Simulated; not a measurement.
`C[SiH](F)[SiH2]O` + H₂O → `C[SiH](O)[SiH2]O` + H–F  (formal hydrolysis of the Si–F bond)

Isolated molecules relaxed with PBE0-D4/def2-TZVP; ΔE leaves out vibrations. CCSD(T)/CBS is the MP2 limit (def2-TZVPP, def2-QZVPP) plus CCSD(T) − MP2 in def2-TZVPP, frozen cores. This one scheme is used for every species. Functionals use def2-TZVPP. One conformer a species, not always the lowest.

`C[SiH](F)[SiH2]O`:

Cartesian coordinates in Å:
```
C -0.875 0.639 1.563
Si 0.416 -0.448 0.781
F 1.866 0.212 1.054
Si 0.176 -0.631 -1.553
O 0.310 0.848 -2.287
H -0.679 0.771 2.629
H -0.903 1.623 1.090
H -1.863 0.182 1.451
H 0.422 -1.789 1.433
H 1.177 -1.598 -2.094
H -1.183 -1.125 -1.895
H 1.137 1.318 -2.171
```

H₂O:

Cartesian coordinates in Å:
```
O 0.336 -0.136 -0.142
H -0.386 0.265 -0.631
H 0.051 -0.128 0.774
```

`C[SiH](O)[SiH2]O`:

```xyz
13

C     0.096   -2.020   -0.722
Si   -0.637   -0.566    0.180
O    -0.279   -0.701    1.791
Si    0.256    1.522   -0.439
O     0.349    2.260    1.052
H    -0.293   -2.955   -0.310
H     1.184   -2.032   -0.634
H    -0.166   -1.986   -1.783
H    -2.115   -0.566   -0.032
H    -0.127    0.136    2.238
H     1.612    1.439   -1.062
H    -0.586    2.322   -1.377
H     0.707    3.148    1.098
```

H–F:

Z-matrix (Å, degrees):
```
F
H 1 0.920
```

| species | r2SCAN energy (Eh) |
| --- | --- |
| `C[SiH](F)[SiH2]O` | -796.44371 |
| H₂O | -76.42320 |
| `C[SiH](O)[SiH2]O` | -772.40360 |
| H–F | -100.44665 |

(1) Work out ΔE.

Largest T1 diagnostic among the species: 0.012.

Results:

(1) ΔE = (-772.40360) + (-100.44665) − (-796.44371) − (-76.42320) = 0.01666 Eh = +43.7 kJ/mol. CCSD(T)/CBS gives +41.3 kJ/mol.

In def2-TZVPP, CCSD(T) changes the Hartree–Fock value by −10.8 kJ/mol (the triples alone add −1.7 kJ/mol) and MP2 changes it by −12.9 kJ/mol. The D4 term adds −4.4 kJ/mol with B3LYP and −2.3 kJ/mol with PBE0; it sums over pairs of atoms, weighted by their polarisabilities, and B3LYP, whose exchange is more repulsive, gets the larger term.

B3LYP here is the variant with VWN-RPA as its local correlation; programs differ in this.

Wall-clock times of runs on species here (2 to 13 atoms): CCSD(T)/def2-QZVPP single point (2 runs), 0.75 to 1.4 s each on 2 threads; PBE0-D4/def2-TZVP vibrational analysis (3 runs), 0.8 s to 11 min each on 2 to 4 threads; PBE0-D4/def2-TZVPP single point (4 runs), 0.15 to 9.1 s each on 2 to 4 threads; PBE0-D4/def2-TZVP relaxation (4 runs), 0.76 to 82 s each on 2 to 4 threads; MP2/def2-QZVPP single point (2 runs), 26 to 74 s each on 4 threads; CCSD(T)/def2-TZVPP single point (4 runs), 0.25 s to 7.3 min each on 2 to 4 threads. The processor was Arm Neoverse V2 (where recorded). Some hosts were shared, so the times are rough. The program was a development build.
